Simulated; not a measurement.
The same path of Cl2H2Si + H3N (9 atoms, charge 0, multiplicity 1) was run twice with different band settings. Lost on the way: Si1–H2, H6–N7. Made: Si1–N7, H2–H6.

Computed with RKS B3LYP-D4/def2-SVP.

Relaxed end points:

```xyz
9
Properties=species:S:1:pos:R:3
Si -0.508 -1.177 -0.417
H 0.971 -1.225 -0.435
Cl -1.213 -2.966 -1.178
Cl -1.162 -0.966 1.539
H -1.069 -0.079 -1.234
H 1.594 1.171 0.416
N 0.841 1.850 0.520
H 0.166 1.455 1.173
H 0.381 1.938 -0.384
```

```xyz
9
Properties=species:S:1:pos:R:3
Si -1.191 -0.209 -0.193
H 2.924 -0.583 0.556
Cl -0.216 -1.736 -1.229
Cl -1.699 -0.993 1.650
H -2.391 0.151 -0.974
H 2.344 -0.811 0.117
N -0.239 1.184 0.067
H 0.551 1.161 0.705
H -0.083 1.835 -0.699
```

Common settings: spring 5.0 eV/Å²; optimiser quadratic models (default); start path through a guess of the saddle point; force threshold 0.05 eV/Å; iteration limit 60; end points relaxed.

| run | movable images | climbing image |
| --- | --- | --- |
| 1 | 9 | yes |
| 2 | 1 | no |

Task: What does each run give, and how far can it be trusted?

Result: Run 1: converged after 19 iterations, highest image 1.772 eV above the first end. Neighbouring images differ by up to 1.5 eV, so the band resolves the path poorly. A vibrational analysis at the climbing image gives one clearly imaginary mode, 1490i cm⁻¹: a first-order saddle point.
Run 2: converged after 46 iterations, highest image 0.159 eV above the first end. No image climbed, so the highest image needn't sit at the top of the path. A band with more images between the same ends climbed to 1.77 eV, so this one has probably stepped over the top. So few images can step over the top or miss a turn of the path.
The orbitals stay closed-shell, which can raise the energy where a bond breaks towards radicals; this wasn't checked here.

Wall-clock times: B3LYP-D4/def2-SVP relaxation (2 runs, 9 atoms), 6.6 to 13 s each; B3LYP-D4/def2-SVP vibrational analysis, 28 s; B3LYP-D4/def2-SVP path search (2 runs, 9 atoms), 35 s to 2.1 min each. They ran on 2 threads of AMD EPYC 9R45 (Zen 5). Launch command: `dft run input.yaml --threads 2 --pin off --max-ram 3072MiB --backend cpu --events-out ev --progress --plain --runs-dir out`. The times give a sense of scale, and aren't a controlled comparison. The hosts were shared, and the program was a development build.
